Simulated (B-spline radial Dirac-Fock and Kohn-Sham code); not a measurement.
## X-ray scattering factor of Es⁹¹⁺

System: Es⁹¹⁺ in the configuration 1s2 2s2 2p4.

These are calculated numbers from a radial B-spline solver; the model is configuration-average Dirac-Fock orbitals. f₀ is the Fourier transform of the spherical electron density, S the Waller-Hartree incoherent function, and s = sin θ/λ.

```
s (Å⁻¹)     f₀      S
      0  8.000  0.000
    0.1  7.999  0.002
   0.12  7.998  0.002
   0.14  7.998  0.003
   0.18  7.996  0.005
   0.22  7.994  0.008
   0.26  7.992  0.011
   0.33  7.986  0.018
    0.4  7.980  0.026
   0.49  7.970  0.039
    0.6  7.955  0.058
   0.74  7.932  0.088
   0.91  7.897  0.133
   1.11  7.848  0.197
   1.36  7.773  0.292
   1.67  7.661  0.434
   2.06  7.493  0.646
   2.52  7.259  0.936
    3.1  6.919  1.348
    3.8  6.457  1.890
   4.66  5.848  2.575
   5.73  5.082  3.391
   7.03  4.216  4.250
```

f₀ starts at the number of electrons, 8. The sum of ⟨r²⟩ over the electrons is 0.01702 bohr².
